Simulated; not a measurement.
Reactions of `C[N](C)[Mg][OH]`.

Gas-phase electronic energies from the program, PBE0-D4/def2-TZVP geometries. CBS: MP2 limit from def2 TZ/QZ plus the TZ coupled-cluster correction, frozen cores. This one scheme is used for every species. DFT in def2-TZVPP. For Br, Ge, Mg outer-core shells are correlated without core-valence functions, which leaves a few kJ/mol of doubt a bond. Scalar relativity is left out up to krypton. One conformer a species, not always the lowest.

```csv
reaction,ωB97X-V (kJ/mol)
`C[N](C)[Mg][OH]` + HBr → `[OH][Mg][Br]` + `CNC`,-173
`C[N](C)[Mg][OH]` + `C[SiH]` → `[CH3][Mg][OH]` + `CN(C)[SiH]`,-86
`C[N](C)[Mg][OH]` + `N[Si]S` → `C[N](C)[Mg][NH2]` + `O[Si]S`,45
`C[N](C)[Mg][OH]` + `CBC(C)C` → `C[CH](C)[Mg][OH]` + `CBN(C)C`,-69
`C[N](C)[Mg][OH]` + HCl → `[OH][Mg][Cl]` + `CNC`,-164
`C[N](C)[Mg][OH]` + `[SiH3][N]([SiH3])[GeH]` → `[OH][Mg][N]([SiH3])[SiH3]` + `C[N](C)[GeH]`,-62
`C[N](C)[Mg][OH]` + `FBBr` → `[OH][Mg][Br]` + `CN(C)BF`,-237
```

(1) Give the CCSD(T)/CBS values in the same order. (Best estimate.)

Largest T1 diagnostic: 0.016, for `C[N](C)[GeH]`.

Answers

(1) The calculation gave: -166, -88, 46, -74, -157, -67, -230 kJ/mol.

Wall-clock times of runs on species here: PBE0-D4/def2-TZVP vibrational analysis (20 runs), 1.5 s to 11 min each. They ran on 2 to 4 threads of various AMD EPYC, Arm Neoverse and Intel Xeon processors (where recorded), plus one NVIDIA H100 GPU for 2 of the runs. Some shared hosts and GPUs; development build.
